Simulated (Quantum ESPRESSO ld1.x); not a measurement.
Q: The mendelevium ion Md45+, configuration [Kr] 4d10 4f10. All-electron calculation, Dirac Kohn-Sham, relativistic LDA (MacDonald-Vosko exchange, VWN5 correlation), spin-unpolarised, spherical densities, point nucleus; open shells fill j = l - 1/2 first. Program: ld1.x of Quantum ESPRESSO 7.5.

Spin-orbit splittings of the eigenvalues, e(l+1/2) - e(l-1/2), with zeta = 2 splitting/(2l+1) and mean radii in bohr:

| shell | occ. | splitting (eV) | zeta (eV) | <r> j=l-1/2 | <r> j=l+1/2 |
|---|---|---|---|---|---|
| 2p | 6 | 6068 | 4045 | 0.03897 | 0.05045 |
| 3p | 6 | ? | ? | 0.1189 | 0.1391 |
| 3d | 10 | 277.9 | 111.1 | 0.1192 | 0.1250 |
| 4p | 6 | 423.2 | 282.2 | 0.2646 | 0.2994 |
| 4d | 10 | 78.21 | 31.28 | 0.2893 | 0.2987 |
| 4f | 10 | 23.42 | 6.692 | 0.2741 | 0.2783 |
| 5p | 0 | 159.4 | 106.3 | 0.4932 | 0.5400 |

Estimate the 3p splitting.

A: 1445 eV (zeta = 963.6 eV).

Cost: the calculation behind this took 0.87 s (wall time) on one thread of Intel Xeon at 2.6 GHz. The host was shared with other jobs.
